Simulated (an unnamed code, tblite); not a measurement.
Forces on HfCp(NMe2)3 (C11H23HfN3) at its PBE-D4/def2-SVP geometry. The state is a singlet with charge 0.

In the def2 sets Hf takes a core potential; there is no spin–orbit coupling. The xTB rows come from tblite. Single mean-field runs in def2-TZVP are fitted with def2-universal-jkfit.

GFN2-xTB (tblite), largest force 0.68 eV/Å:

```xyz
38
positions Å, forces eV/Å
Hf    0.149    0.081    0.244   -0.109   -0.202   -0.168
C     1.873    1.387    1.607   -0.459   -0.323   -0.166
C     2.189    0.014    1.833   -0.590    0.108   -0.165
C     1.120   -0.564    2.576   -0.151    0.378   -0.483
C     0.145    0.452    2.817    0.244   -0.112   -0.569
C     0.611    1.658    2.220    0.068   -0.486   -0.404
H     2.493    2.117    1.070   -0.181   -0.285    0.467
H     3.094   -0.506    1.494   -0.340    0.312    0.373
H     1.068   -1.608    2.912    0.171    0.592    0.045
H    -0.798    0.325    3.365    0.576    0.128   -0.069
H     0.099    2.629    2.233    0.372   -0.412    0.216
N    -1.476   -1.189    0.492    0.212    0.417   -0.123
C    -2.490   -1.179   -0.554   -0.179   -0.019   -0.197
C    -1.837   -2.114    1.546   -0.098   -0.298    0.236
H    -2.600   -2.183   -1.034    0.017    0.333    0.221
H    -2.232   -0.452   -1.350    0.030   -0.268    0.367
H    -3.499   -0.902   -0.156    0.402   -0.143   -0.079
H    -1.075   -2.140    2.347   -0.342    0.062   -0.413
H    -2.818   -1.850    2.017    0.360   -0.051   -0.210
H    -1.946   -3.158    1.160    0.030    0.378    0.091
N     1.316   -0.895   -1.158   -0.194    0.245    0.478
C     2.598   -0.360   -1.568    0.341    0.204   -0.162
C     1.051   -2.194   -1.744   -0.038   -0.273   -0.150
H     3.455   -1.017   -1.270   -0.358    0.158   -0.134
H     2.780    0.643   -1.123   -0.190   -0.452   -0.142
H     2.661   -0.234   -2.677   -0.025   -0.145    0.360
H     0.060   -2.572   -1.426    0.413    0.274   -0.083
H     1.060   -2.153   -2.862    0.008    0.023    0.418
H     1.816   -2.956   -1.448   -0.235    0.331   -0.090
N    -0.633    1.638   -0.880    0.364   -0.249    0.522
C    -1.657    2.485   -0.300   -0.415    0.181    0.140
C    -0.253    2.066   -2.211    0.012    0.059   -0.360
H    -1.324    3.546   -0.169   -0.058   -0.395   -0.150
H    -1.969    2.110    0.700    0.200    0.039   -0.441
H    -2.580    2.514   -0.932    0.372    0.032    0.149
H     0.508    1.384   -2.638   -0.352    0.238    0.289
H    -1.128    2.073   -2.910    0.297    0.006    0.298
H     0.169    3.103   -2.224   -0.176   -0.385    0.090
```

PBE-D4/def2-TZVP (unnamed code), largest force 0.35 eV/Å:

```
Hf -0.001 -0.037 -0.016
C 0.052 0.041 -0.023
C 0.041 -0.017 0.017
C 0.011 -0.056 -0.001
C -0.041 0.006 0.048
C -0.032 0.051 0.025
H -0.201 -0.235 0.155
H -0.293 0.162 0.083
H 0.008 0.325 -0.117
H 0.289 0.033 -0.187
H 0.147 -0.309 -0.022
N 0.073 0.052 0.017
C -0.245 -0.007 -0.232
C -0.102 -0.221 0.220
H 0.044 0.236 0.131
H -0.063 -0.194 0.216
H 0.257 -0.069 -0.073
H -0.192 0.033 -0.225
H 0.232 -0.047 -0.130
H 0.029 0.261 0.069
N -0.055 0.056 0.046
C 0.295 0.102 -0.115
C -0.034 -0.289 -0.147
H -0.222 0.141 -0.064
H -0.061 -0.270 -0.104
H -0.035 -0.043 0.264
H 0.264 0.114 -0.074
H -0.002 0.013 0.274
H -0.173 0.206 -0.059
N 0.032 -0.061 0.018
C -0.246 0.213 0.114
C 0.060 0.099 -0.280
H -0.056 -0.268 -0.045
H 0.092 0.085 -0.266
H 0.236 -0.020 0.137
H -0.206 0.171 0.125
H 0.204 -0.008 0.188
H -0.106 -0.250 0.033
```

PBE0-D4/def2-TZVP (unnamed code), largest force 0.61 eV/Å:

```
Hf -0.109 -0.129 -0.182
C -0.128 -0.167 0.089
C -0.219 0.128 0.090
C 0.012 0.217 -0.140
C 0.201 0.039 -0.136
C 0.091 -0.225 -0.003
H -0.351 -0.410 0.280
H -0.515 0.285 0.156
H 0.019 0.575 -0.202
H 0.510 0.060 -0.324
H 0.266 -0.543 -0.032
N -0.053 0.020 0.021
C -0.197 -0.047 -0.167
C -0.121 -0.185 0.138
H 0.079 0.470 0.246
H -0.122 -0.356 0.395
H 0.508 -0.124 -0.159
H -0.362 0.044 -0.405
H 0.470 -0.096 -0.244
H 0.064 0.509 0.151
N 0.070 -0.002 0.013
C 0.226 0.042 -0.131
C 0.009 -0.224 -0.140
H -0.435 0.295 -0.124
H -0.104 -0.486 -0.198
H -0.057 -0.072 0.526
H 0.486 0.205 -0.143
H -0.010 0.016 0.539
H -0.352 0.396 -0.117
N -0.006 0.081 0.011
C -0.205 0.188 0.043
C 0.014 0.100 -0.221
H -0.121 -0.528 -0.076
H 0.160 0.162 -0.483
H 0.458 -0.037 0.286
H -0.377 0.319 0.227
H 0.407 -0.020 0.362
H -0.204 -0.500 0.053
```

Wall times with 38 atoms in the input: PBE-D4/def2-TZVP single point in the unnamed code, 4.5 s on one NVIDIA H100 GPU, with 2 threads; PBE0-D4/def2-TZVP single point in the unnamed code, 5 s on one NVIDIA H100 GPU, with 2 threads. They ran on 2 threads of AMD EPYC 7R13, plus one NVIDIA H100 GPU. Each time covers all that its run computed. The hosts and some GPUs were shared with other jobs. The unnamed code was a development build.
